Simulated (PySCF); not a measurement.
Someone meant to run SCAN/6-31G* run with PySCF on F₄V (SMILES [F][V]([F])([F])[F]), doublet, geometry from GFN2-xTB (such geometries of metal compounds can be far from the true shape) (the multiplicity is a formal guess).

Here is a job for PySCF.
```python
from pyscf import gto, scf, dft

mol = gto.Mole()
mol.atom = '''
V 
F  1 1.640282
F  1 1.640282 2 138.485906
F  1 1.640282 3 97.215617 2 109.514634
F  1 1.640282 3 97.215617 4 140.970731
'''
mol.basis = '6-31g*'
mol.charge = 0
mol.verbose = 4
mol.build()

mf = dft.UKS(mol)
mf.xc = 'scan'
mf.kernel()
```

It wrote (shortened):

```
Traceback (most recent call last):
  File "input.py", line 14, in <module>
  File "site-packages/pyscf/gto/mole.py", line 2604, in build
  File "site-packages/pyscf/gto/mole.py", line 2392, in nelec
RuntimeError: Electron number 59 and spin 0 are not consistent
Note mol.spin = 2S = Nalpha - Nbeta, not 2S+1
```

Diagnose this run.

spin was left out for an open shell. The program stops before any SCF cycle: `RuntimeError: Electron number 59 and spin 0 are not consistent`. Mend: spin=1.
```diff
 mol.charge = 0
+mol.spin = 1
 mol.build()
```
The mended run converges to -1343.46794 Eh.
